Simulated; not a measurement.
Geometry optimisation, RKS BHLYP/STO-3G.

Input file:

```yaml
crystal:
  periodic: [false, false, false]
  atoms:
    - { symbol: C, position_ang: [-2.1862, -1.1294, -0.7602] }
    - { symbol: Al, position_ang: [-1.1941, -0.6931, 0.8769] }
    - { symbol: "N", position_ang: [0.6762, -0.4466, 0.7737] }
    - { symbol: Si, position_ang: [1.4794, -1.9377, 0.0947] }
    - { symbol: Si, position_ang: [1.0646, 0.8794, -0.3761] }
    - { symbol: Si, position_ang: [0.512, 2.8704, 0.5482] }
    - { symbol: H, position_ang: [-1.8408, -2.026, -1.2207] }
    - { symbol: H, position_ang: [-3.2692, -1.1738, -0.519] }
    - { symbol: H, position_ang: [-2.106, -0.2365, -1.4538] }
    - { symbol: H, position_ang: [-1.938, -0.5635, 2.3044] }
    - { symbol: H, position_ang: [0.8486, -2.195, -1.2247] }
    - { symbol: H, position_ang: [2.8865, -1.8076, 0.0251] }
    - { symbol: H, position_ang: [1.0397, -3.062, 0.9561] }
    - { symbol: H, position_ang: [0.3055, 0.7055, -1.6031] }
    - { symbol: H, position_ang: [2.5027, 0.8982, -0.6475] }
    - { symbol: H, position_ang: [0.8492, 3.9705, -0.3716] }
    - { symbol: H, position_ang: [1.2735, 3.0681, 1.8] }
    - { symbol: H, position_ang: [-0.9412, 2.8904, 0.8492] }
basis:
  gaussian: { orbitals: STO-3G }
hamiltonian:
  xc: { name: BHLYP }
relax:
  f_tol: 0.02
  max_steps: 40
```

Command:

```bash
$ dft run input.yaml --threads 1 --pin off --max-ram 2048MiB --backend cpu --events-out ev --progress --plain --runs-dir out
```

**Question.** Where does it end, and by what steps?

**Answer.** The run converged. Limits of this set-up: minimal basis. After 37 steps the energy has fallen by 1.538 eV; H10 moved furthest, 2.64 Å.

```json
{"step": "0", "energy less start (eV)": "0.0000", "largest force component (eV/Å)": "3.262", "accepted": "yes"}
{"step": "2", "energy less start (eV)": "-0.8862", "largest force component (eV/Å)": "0.723", "accepted": "yes"}
{"step": "4", "energy less start (eV)": "-1.0304", "largest force component (eV/Å)": "0.420", "accepted": "yes"}
{"step": "6", "energy less start (eV)": "-1.0624", "largest force component (eV/Å)": "0.130", "accepted": "yes"}
{"step": "8", "energy less start (eV)": "-1.0736", "largest force component (eV/Å)": "0.219", "accepted": "yes"}
{"step": "10", "energy less start (eV)": "-1.0944", "largest force component (eV/Å)": "0.083", "accepted": "yes"}
{"step": "12", "energy less start (eV)": "-1.1399", "largest force component (eV/Å)": "0.573", "accepted": "yes"}
{"step": "14", "energy less start (eV)": "-1.2287", "largest force component (eV/Å)": "0.465", "accepted": "yes"}
{"step": "16", "energy less start (eV)": "-1.3227", "largest force component (eV/Å)": "0.315", "accepted": "yes"}
{"step": "18", "energy less start (eV)": "-1.4127", "largest force component (eV/Å)": "0.246", "accepted": "yes"}
{"step": "20", "energy less start (eV)": "-1.4685", "largest force component (eV/Å)": "0.196", "accepted": "yes"}
{"step": "22", "energy less start (eV)": "-1.5067", "largest force component (eV/Å)": "0.339", "accepted": "yes"}
{"step": "24", "energy less start (eV)": "-1.5200", "largest force component (eV/Å)": "0.208", "accepted": "yes"}
{"step": "26", "energy less start (eV)": "-1.5256", "largest force component (eV/Å)": "0.126", "accepted": "yes"}
{"step": "28", "energy less start (eV)": "-1.5052", "largest force component (eV/Å)": "0.760", "accepted": "no"}
{"step": "30", "energy less start (eV)": "-1.5316", "largest force component (eV/Å)": "0.122", "accepted": "yes"}
{"step": "32", "energy less start (eV)": "-1.5314", "largest force component (eV/Å)": "0.194", "accepted": "no"}
{"step": "34", "energy less start (eV)": "-1.5359", "largest force component (eV/Å)": "0.093", "accepted": "yes"}
{"step": "36", "energy less start (eV)": "-1.5373", "largest force component (eV/Å)": "0.081", "accepted": "yes"}
{"step": "37", "energy less start (eV)": "-1.5383", "largest force component (eV/Å)": "0.013", "accepted": "yes"}
```

```xyz
18
Properties=species:S:1:pos:R:3
C -2.649 -0.458 -0.508
Al -1.182 -1.440 0.198
N 0.430 -0.821 0.005
Si 1.806 -1.629 0.707
Si 0.762 0.653 -0.882
Si 0.650 2.534 0.361
H -2.808 -0.672 -1.565
H -3.580 -0.702 -0.001
H -2.518 0.620 -0.429
H -1.352 -2.727 0.915
H 2.743 -2.046 -0.297
H 2.515 -0.766 1.610
H 1.373 -2.784 1.436
H -0.165 0.766 -1.972
H 2.074 0.566 -1.461
H 0.867 3.695 -0.451
H 1.632 2.545 1.403
H -0.633 2.676 0.983
```

Whether the end is a true minimum wasn't checked by a vibrational analysis.

Time of the run: 3.5 min on 1 thread of Arm Neoverse V2 (shared host), peak memory 0.17 GiB.
